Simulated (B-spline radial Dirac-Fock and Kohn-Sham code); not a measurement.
# Cross section and asymmetry of the 5d5/2 subshell of Ra⁺

System: the Ra⁺ ion in the configuration [Rn] 6d1 (not the ground configuration). The computed 5d5/2 threshold is 79.35 eV; without correlation, outer thresholds are uncertain by 1 to 2 eV. With an open shell the threshold is an average over the terms of the final ion.

These are calculated numbers from a radial B-spline solver; the model is Dirac-Hartree-Slater photoionisation with all multipoles and Dirac-Fock thresholds. Interchannel coupling and autoionising resonances are not included, so magnitudes near threshold are approximate.

```tsv
kinetic energy (eV)	σ (Mb)	β
1.5	16.4	0.09
1.9	15.7	0.09
2.3	14.9	0.09
2.9	14.1	0.11
3.7	13.2	0.13
4.6	12.3	0.17
5.7	11.4	0.22
7.2	10.4	0.30
9.0	9.47	0.39
11.2	8.48	0.51
14.0	7.44	0.65
17.5	6.35	0.81
21.9	5.21	1.00
27.4	4.03	1.20
34.2	2.95	1.42
42.8	2.04	1.63
53.5	1.33	1.82
66.9	0.823	1.95
83.7	0.481	1.92
104.7	0.275	1.54
130.9	0.170	0.66
163.6	0.130	-0.28
204.6	0.124	-0.61
255.8	0.129	-0.41
319.9	0.132	-0.04
400.0	0.128	0.31
```

The cross section has a minimum of 0.12 Mb near 205 eV kinetic energy, a Cooper minimum, where a dipole matrix element changes sign; it needs a radial node in the bound orbital. It is largest at the lowest energy, 16.4 Mb. β ranges from -0.61 (at 204.6 eV) to 1.95.
